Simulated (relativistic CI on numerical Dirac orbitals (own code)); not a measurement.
# Line list: Forbidden lines, Mc⁴²⁺

Computed by Dirac-Coulomb-Breit CI, KLI orbitals optimised for each configuration, QED by a radiative potential, unscaled Slater integrals (own radial code, finite nucleus).

Configuration list (outside the closed core [Kr] 4d10 4f14): 5s2.5p6.5d5, 5s2.5p6.5d4.5f, 5s2.5p5.5d6, 5s2.5p6.5d4.5g, 5s2.5p6.5d4.6s, 5s2.5p5.5d5.5f, 5s.5p6.5d6, 5s2.5p6.5d3.5f.6s, 5s2.5p6.5d4.6p, 5s2.5p5.5d5.5g, 5s.5p6.5d5.5f, 5s2.5p6.5d3.6s.6p, 5s2.5p6.5d4.7s, 5s2.5p6.5d3.6s2, 5s2.5p6.5d2.5f.6s2, 5s2.5p6.5d2.5g.6s2, 5s2.5p5.5d3.5f.6s2, 5p6.5d7, 5p5.5d8, 5p5.5d7.5f. Double excitations out of closed p, d and f shells are left out; levels of such configurations are missing from the list, as are those of other unlisted configurations, and high levels can miss mixing partners. These lack a partner that the ground configuration has and come out too high: 5s2.5p5.5d5.5g.

| λ vac (Å) | Lower | Upper | Type | A (s⁻¹) | E lower (cm⁻¹) | E upper (cm⁻¹) |
| --- | --- | --- | --- | --- | --- | --- |
| 238.36 | 5s2.5p6.5d5 6S_5/2 [2] | 5s2.5p6.5d5 4P_3/2 [18] | M1 | 4.95e+05 | 332259 | 751788 |
| 239.94 | 5s2.5p6.5d5 2G_9/2 [6] | 5s2.5p6.5d5 2G_7/2 [24] | M1 | 2.49e+05 | 385820 | 802582 |
| 240.28 | 5s2.5p6.5d5 2F_7/2 [8] | 5s2.5p6.5d5 2G_9/2 [25] | M1 | 2.64e+05 | 408926 | 825114 |
| 240.33 | 5s2.5p6.5d5 4G_7/2 [3] | 5s2.5p6.5d5 4F_5/2 [22] | M1 | 4.08e+05 | 365036 | 781128 |
| 246.97 | 5s2.5p6.5d5 4G_7/2 [3] | 5s2.5p6.5d5 2H_9/2 [19] | M1 | 1.86e+05 | 365036 | 769949 |
| 246.97 | 5s2.5p6.5d5 4G_11/2 [13] | 5s2.5p6.5d5 2H_11/2 [30] | M1 | 8.93e+05 | 723715 | 1128620 |
| 249.05 | 5s2.5p6.5d5 4D_7/2 [12] | 5s2.5p6.5d5 2F_7/2 [29] | M1 | 5.58e+05 | 720862 | 1122390 |
| 250.16 | 5s2.5p6.5d5 6S_5/2 [11] | 5s2.5p6.5d5 4P_5/2 [28] | M1 | 2.21e+06 | 694735 | 1094487 |
| 250.17 | 5s2.5p6.5d5 4G_9/2 [14] | 5s2.5p6.5d5 2H_11/2 [30] | M1 | 2.80e+05 | 728894 | 1128620 |
| 250.63 | 5s2.5p6.5d5 2H_11/2 [4] | 5s2.5p6.5d5 2H_9/2 [19] | M1 | 2.21e+05 | 370950 | 769949 |
| 254.13 | 5s2.5p6.5d5 4G_9/2 [14] | 5s2.5p6.5d5 2F_7/2 [29] | M1 | 6.52e+05 | 728894 | 1122390 |
| 257.33 | 5s2.5p6.5d5 6S_5/2 [2] | 5s2.5p6.5d5 4D_7/2 [12] | M1 | 2.94e+05 | 332259 | 720862 |
| 259.50 | 5s2.5p6.5d5 4G_7/2 [3] | 5s2.5p6.5d5 2F_5/2 [17] | M1 | 3.72e+05 | 365036 | 750396 |
| 260.33 | 5s2.5p6.5d5 2G_9/2 [6] | 5s2.5p6.5d5 2H_9/2 [19] | M1 | 6.93e+05 | 385820 | 769949 |
| 262.97 | 5s2.5p6.5d5 4D_3/2 [5] | 5s2.5p6.5d5 4P_3/2 [18] | M1 | 9.25e+05 | 371513 | 751788 |
| 263.82 | 5s2.5p6.5d5 4P_3/2 [18] | 5s2.5p6.5d5 4D_3/2 [31] | M1 | 1.01e+06 | 751788 | 1130836 |
| 267.65 | 5s2.5p6.5d5 4D_7/2 [12] | 5s2.5p6.5d5 4P_5/2 [28] | M1 | 4.82e+05 | 720862 | 1094487 |
| 268.67 | 5s2.5p6.5d5 2F_7/2 [8] | 5s2.5p6.5d5 4F_5/2 [22] | M1 | 4.01e+05 | 408926 | 781128 |
| 269.17 | 5s2.5p6.5d5 2D_5/2 [1] | 5s2.5p6.5d5 4D_3/2 [5] | M1 | 9.95e+05 | 0 | 371513 |
| 269.99 | 5s2.5p6.5d5 4D_3/2 [5] | 5s2.5p6.5d5 4D_1/2 [16] | M1 | 1.04e+06 | 371513 | 741890 |
| 270.42 | 5s2.5p6.5d5 2H_11/2 [4] | 5s2.5p6.5d5 2I_13/2 [15] | M1 | 1.56e+05 | 370950 | 740745 |
| 273.95 | 5s2.5p6.5d5 2D_5/2 [1] | 5s2.5p6.5d5 4G_7/2 [3] | M1 | 4.86e+05 | 0 | 365036 |
| 274.83 | 5s2.5p6.5d5 4G_7/2 [3] | 5s2.5p6.5d5 4G_9/2 [14] | M1 | 4.11e+05 | 365036 | 728894 |
| 275.88 | 5s2.5p6.5d5 6S_5/2 [2] | 5s2.5p6.5d5 6S_5/2 [11] | M1 | 1.84e+06 | 332259 | 694735 |
| 279.37 | 5s2.5p6.5d5 2H_11/2 [4] | 5s2.5p6.5d5 4G_9/2 [14] | M1 | 2.65e+05 | 370950 | 728894 |
| 281.04 | 5s2.5p6.5d5 4G_7/2 [3] | 5s2.5p6.5d5 4D_7/2 [12] | M1 | 4.30e+05 | 365036 | 720862 |
| 283.47 | 5s2.5p6.5d5 2H_11/2 [4] | 5s2.5p6.5d5 4G_11/2 [13] | M1 | 6.81e+05 | 370950 | 723715 |
| 284.09 | 5s2.5p6.5d5 2D_5/2 [7] | 5s2.5p6.5d5 2F_5/2 [17] | M1 | 3.85e+05 | 398391 | 750396 |
| 298.47 | 5s2.5p6.5d5 2G_9/2 [6] | 5s2.5p6.5d5 4D_7/2 [12] | M1 | 2.68e+05 | 385820 | 720862 |
| 300.97 | 5s2.5p6.5d5 2D_5/2 [1] | 5s2.5p6.5d5 6S_5/2 [2] | M1 | 1.08e+06 | 0 | 332259 |

Terms are leading LS components. Brackets give the number of a level in order of energy, since labels repeat. The list gives strong lines, with weight on those to low levels, among the lowest 400 of 10458 levels, so that lines to higher ones, which can be the strongest, are missing. Levels whose partners in the same complex of configurations lie outside the list can be far off, and so can their lines. Rates are taken at the computed energies, electric ones in the length gauge.

At this charge energies of transitions that change n are usually good to better than 1 %, and those within a shell (Δn = 0) to a few per cent.

LS names give the leading component of a level, which can be under half, so a name can repeat, a term be missing and a line seem to break the LS rules.

The run behind this took 17 s of wall time on one thread of Arm Neoverse V1. The host was shared, so the time is rough.
